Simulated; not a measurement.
Results of a calculation; reference values are marked as such.
Kinetic energies: the exact non-interacting value of the Kohn-Sham orbitals and orbital-free approximations, as 100 (|E| - |E exact|)/|E exact|, negative where the magnitude is too small. Species: F8+ 1s1; Tc2+ [Kr] 4d5; Be [He] 2s2; Mg+ [Ne] 3s1. Level of theory: non-relativistic Kohn-Sham, exchange-only B88, spin-polarised, spherical densities, point nucleus (a radial shooting solver on a logarithmic mesh with Libxc functionals). Every spin shell is full or empty, so the densities are truly spherical. Functionals are evaluated on that one density, not self-consistently.

functional,F8+,Tc2+,Be,Mg+
exact (hartree),40.4759,4204.09,14.5664,199.384
Thomas-Fermi,-8.30,-5.53,-10.23,-7.94
TF + vW,+91.70,+38.18,+83.36,+58.44
TF + vW/9,+2.81,-0.68,+0.17,-0.57
APBEK,+2.14,+0.14,+0.14,+0.19
revAPBEK,+3.04,+0.34,+0.96,+0.62
Pearson,-2.28,-0.96,-4.16,-2.01
PG1,+55.37,+16.05,+46.94,+27.96
DePristo-Kress,+3.00,-0.06,-1.35,-0.08
Ernzerhof,+6.76,-0.37,+2.27,+0.23

Time and hardware: 4 timed runs behind this took 0.08 to 0.28 s of wall time each, on one thread (processor not recorded).
